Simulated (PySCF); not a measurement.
What settings do to a single point of At(CH3)2(OH)

The sound run of At(CH3)2(OH) (singlet) uses PySCF 2.14.0, RKS r2SCAN, At def2-SVP with ECP60, C def2-SVP, H def2-SVP, O def2-SVP; non-relativistic Hamiltonian with scalar-relativistic core potentials where named; density fitting; no spin-orbit coupling, grid (50, 194), threshold 1e-8 Eh and 55 cycles, at the relaxed geometry:

```xyz
11

At   -0.2712   -0.4698   -0.5946
C     1.9967    0.2588   -0.7225
H     2.0925    0.8776   -1.6233
H     2.2200    0.8113    0.1975
H     2.5914   -0.6603   -0.7992
C    -0.7745    1.8585   -0.7225
H    -0.2865    2.2509   -1.6233
H    -1.8678    1.9138   -0.7992
H    -0.4077    2.3282    0.1975
O    -1.4138   -2.4491   -0.4945
H    -1.5520   -2.6885    0.4358
```

There At1 has a Mulliken charge of 0.56 e and the dipole about the centre of mass is 3.65 D. Each run below changes one thing and starts from free metal ions and neutral atoms unless it says otherwise; with 55 cycles, smearing, a level shift and second-order steps follow where DIIS fails, and their cycles count. Energy shifts count from the sound run.

| change | outcome | cycles | energy shift (eV) | largest force component (eV/Å) | charge on At1 (e) | dipole about the centre of mass (D) |
| --- | --- | --- | --- | --- | --- | --- |
| threshold 0.001 | converged | 7 | 0.0037 | 0.10 | 0.56 | 3.41 |
| all coordinates × 1.05 | converged | 12 | 0.51 | 1.87 | 0.51 | 3.89 |
| start from a density of up to 30 smeared cycles (not counted) | converged | 9 | 0.0000 | 0.03 | 0.56 | 3.64 |
| charge changed by +4, spin kept, limit 97 cycles | not converged | 97 | – | – | – | – |

Problem. How does the run with this change end: H11 put 0.5 Å from At1, limit 61 cycles?

Solution. outcome converged, cycles 14, energy shift (eV) 174.25, largest force component (eV/Å) 747.35, charge on At1 (e) 0.98, dipole about the centre of mass (D) 5.84.

Unsound on purpose, so not properties of the compound: H11 put 0.5 Å from At1, limit 61 cycles.

Forces carry noise of the integration grid, about 0.01 to 0.03 eV/Å.

No frequency check is given that shows the relaxed geometry to be a minimum.

Time and hardware: 7 timed runs behind this (inputs of 11 atoms; 1 unconverged or failed) lasted 5.4 s to 2.9 min of wall time each (median 7.9 s), on 2 threads of Arm Neoverse V2. The hosts were shared, so the times are rough.
